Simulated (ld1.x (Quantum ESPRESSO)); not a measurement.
antimony (Sb): TM pseudisation with PBE, scalar-relativistic reference atom.

Input for ld1.x (Quantum ESPRESSO) 7.5:

```
&input
   title='Sb', zed=51., rel=1, dft='PBE', iswitch=3,
   config='[Kr] 4d10 5s1.5 5p3.5',
   nld=3, rlderiv=1.40, eminld=-13.0, emaxld=5.0, deld=0.04
 /
 &inputp
   pseudotype=2, tm=.true., lloc=0,
   nlcc=.false.,
   file_pseudopw='Sb.UPF', file_wfcaegen='ae.wfc', file_wfcncgen='nc.wfc', file_beta='beta', file_chi='chi'
 /
3
4P  2  1   6.00   0.00  1.15  1.15  0.0
4D  3  2  10.00   0.00  1.30  1.30  0.0
4S  1  0   2.00   0.00  0.75  0.75  0.0
 &test
   configts(1)='4s2 4p6 4d10 5s1.5 5p3.5'
 /
```

Command:

```bash
ld1.x < Sb.in > Sb.out
```

The program printed (shortened: banner, matrices, multipoles, cross overlaps and the repeated all-electron block are left out):

```
Program LD1 v.7.5
     --------------------------- All-electron run ----------------------------

     Sb
     scalar relativistic calculation

     atomic number is 51.00
     dft =PBE   lsd =0 sic =0 latt =0  beta=0.20 tr2=1.0E-14
     Exchange-correlation= PBE
                           (   1   4   3   4   0   0   0)
     mesh =1243 r(mesh) =  98.80758 a.u. xmin = -7.00 dx = 0.01250
     1 Ry =  13.60569312 eV, c = 137.03599908

     n l     nl                  e(Ry)          e(Ha)          e(eV)
     1 0     1S 1( 2.00)     -2227.4907     -1113.7454    -30306.5551
     2 0     2S 1( 2.00)      -339.0039      -169.5020     -4612.3836
     2 1     2P 1( 6.00)      -304.3381      -152.1691     -4140.7313
     3 0     3S 1( 2.00)       -66.5072       -33.2536      -904.8770
     3 1     3P 1( 6.00)       -55.2081       -27.6041      -751.1449
     4 0     4S 1( 2.00)       -10.9937        -5.4969      -149.5775
     4 1     4P 1( 6.00)        -7.5355        -3.7678      -102.5263
     3 2     3D 1(10.00)       -37.9705       -18.9852      -516.6149
     4 2     4D 1(10.00)        -2.5149        -1.2574       -34.2166
     5 0     5S 1( 1.50)        -0.9728        -0.4864       -13.2362
     5 1     5P 1( 3.50)        -0.3765        -0.1883        -5.1227

     final scf error:  9.6E-15 reached in  25 iterations

     Etot =  -12962.611956 Ry,   -6481.305978 Ha, -176365.320352 eV

     Ekin =   13557.692406 Ry,    6778.846203 Ha,  184461.802330 eV
     Encl =  -31348.429669 Ry,  -15674.214834 Ha, -426517.113961 eV
     Eh   =    5168.277289 Ry,    2584.138644 Ha,   70317.994764 eV
     Exc  =    -340.151982 Ry,    -170.075991 Ha,   -4628.003484 eV

     normalization and overlap integrals

     s(1S/1S) =  1.000000  <r> =   0.0284  <r2> =    0.0011  r(max) =   0.0184
     s(2S/2S) =  1.000000  <r> =   0.1226  <r2> =    0.0177  r(max) =   0.1034
     s(2P/2P) =  1.000000  <r> =   0.1071  <r2> =    0.0140  r(max) =   0.0826
     s(3S/3S) =  1.000000  <r> =   0.3305  <r2> =    0.1249  r(max) =   0.2991
     s(3P/3P) =  1.000000  <r> =   0.3288  <r2> =    0.1254  r(max) =   0.2918
     s(4S/4S) =  1.000000  <r> =   0.7908  <r2> =    0.7071  r(max) =   0.7266
     s(4P/4P) =  1.000000  <r> =   0.8522  <r2> =    0.8289  r(max) =   0.7639
     s(3D/3D) =  1.000000  <r> =   0.3054  <r2> =    0.1106  r(max) =   0.2449
     s(4D/4D) =  1.000000  <r> =   1.0288  <r2> =    1.2507  r(max) =   0.8442
     s(5S/5S) =  1.000000  <r> =   2.2139  <r2> =    5.5797  r(max) =   1.8789
     s(5P/5P) =  1.000000  <r> =   2.8808  <r2> =    9.6542  r(max) =   2.3237

     ------------------------ End of All-electron run ------------------------

     --------------------- Generating NC pseudopotential ---------------------

      Generating local pot.: lloc=0, matching radius rcloc =   0.7500

      Wfc   4P  rcut= 1.154  Using Troullier-Martins method

      Wfc   4D  rcut= 1.308  Using Troullier-Martins method

     ------------------- End of pseudopotential generation -------------------

     Computing logarithmic derivative in   1.40066
     Computing logarithmic derivative in   1.40066
     Computing the partial wave expansion
       no projector for channel:   0
     R is outside the sphere for l=    1 j= 0.00
     R is outside the sphere for l=    2 j= 0.00

     ---------------------- Testing the pseudopotential ----------------------

     Sb
     scalar relativistic calculation

     atomic number is 51.00   valence charge is 23.00
     dft =PBE   lsd =0 sic =0 latt =0  beta=0.20 tr2=1.0E-14
     mesh =1243 r(mesh) =  98.80758 xmin = -7.00 dx = 0.01250

     n l     nl             e AE (Ry)        e PS (Ry)    De AE-PS (Ry)
     1 0     4S   1( 2.00)      -10.99374      -10.99413        0.00039
     2 1     4P   1( 6.00)       -7.53555       -7.53559        0.00005
     3 2     4D   1(10.00)       -2.51487       -2.51490        0.00003
     2 0     5S   1( 1.50)       -0.97284       -0.99256        0.01972  !
     3 1     5P   1( 3.50)       -0.37651       -0.39143        0.01492  !

     eps = 6.1E-15  iter = 24

     Etot =  -12962.611956 Ry,   -6481.305978 Ha, -176365.320352 eV
     Etotps =  -480.257146 Ry,    -240.128573 Ha,   -6534.231345 eV

     Ekin =     176.056015 Ry,      88.028008 Ha,    2395.364119 eV
     Encl =    -992.874968 Ry,    -496.437484 Ha,  -13508.752125 eV
     Ehrt =     396.644913 Ry,     198.322457 Ha,    5396.628969 eV
     Ecxc =     -38.184849 Ry,     -19.092424 Ha,    -519.531335 eV
     Epseu=     -21.898258 Ry,     -10.949129 Ha,    -297.940973 eV

     ---------------------- End of pseudopotential test ----------------------
```

Generation and configuration tests took about 9.4 s on one core of a shared server CPU.
